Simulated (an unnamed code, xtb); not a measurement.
Final energies of [C2H7O]+ (drawn as CC[OH2+]), multiplicity 1 in kcal/mol relative to the start "torsions set: C1-C2-O3-H9 = 180 deg, H4-C1-C2-O3 = 120 deg", each level at its own relaxed geometry (xtb for GFN2-xTB, else the unnamed code in def2-TZVP; correlated levels with the program's default frozen cores; the unnamed code runs restricted). These are local relaxations, not a global search.

MP2 started from a stationary point reached with PBE0-D3(BJ)/def2-TZVP, and so inherits that basin.

The structure taken as zero, at frozen-core MP2/def2-TZVP:

```xyz
10

C      0.9460     0.6133    -0.1825
C     -0.0305    -0.5107    -0.3165
O     -1.0792    -0.3323     0.7920
H      1.7166     0.4639    -0.9415
H      0.4853     1.5827    -0.3770
H      1.4276     0.6123     0.7939
H      0.3808    -1.4887    -0.0834
H     -0.5856    -0.5202    -1.2515
H     -1.8031    -0.9899     0.7612
H     -1.4580     0.5698     0.8055
```
Charge +1, spin multiplicity 1.

```csv
start,ends at MP2 as,GFN2-xTB,PBE0-D3(BJ),MP2
reference geometry (rough xTB geometry),"same bonds (Cs); against the zero: another conformation, C–C–O–H torsions 62° against 51/176°",-1.0,0.2,(withheld)
"torsions set: C1-C2-O3-H9 = 180 deg, H4-C1-C2-O3 = 120 deg",same bonds (C1),0.0,0.0,0.0
```

Q: Estimate the withheld MP2 energies.

A: 
- reference geometry (rough xTB geometry), MP2: 0.3
